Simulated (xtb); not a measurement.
C2H4I, charge +1, singlet, geometry from GFN2-xTB (a state made from the parent by changing its charge). Base run: xtb 6.7.1 with GFN2-xTB.

The xtb input:
```
$ xtb mol.xyz --gfn 2 --chrg 1 --json

# file mol.xyz
7

C     -2.42900369     0.24866620     0.38758875
C     -1.14988099     0.83954199     0.18224181
I      0.58482485    -0.16816691    -0.09313251
H     -2.87247593     0.65057255     1.31520697
H     -3.13960746     0.64769703    -0.35705114
H     -2.44692986    -0.83977085     0.39232395
H     -1.06339554     1.92509834     0.16655971
```

The base run was repeated with changes; each row names its change, and settings that it needs were set with it.

```tsv
change	ΔE vs base (mEh)	HOMO-LUMO gap (eV)	G_solv (kcal/mol)	SCF cycles
base	0.000	1.82	-	13
acc = 0.0001	0.000	1.82	-	20
alpb = acetone	-88.955	2.00	-57.39	13
etemp = 5000	(withheld)	(withheld)	-	12
etemp = 10000	-46.391	2.45	-	12
alpb = toluene	-74.662	1.92	-47.29	13
etemp = 1000	0.000	1.82	-	13
etemp = 3000	(withheld)	(withheld)	-	13
```

### Question
Fill in the missing entries.

### Answer

- etemp = 5000, ΔE vs base (mEh): -7.197
- etemp = 5000, HOMO-LUMO gap (eV): 2.08
- etemp = 3000, ΔE vs base (mEh): -1.070
- etemp = 3000, HOMO-LUMO gap (eV): 1.90

ALPB and GBSA are two models with their own fitted parameters for each solvent, which aren't always the measured dielectric constant.
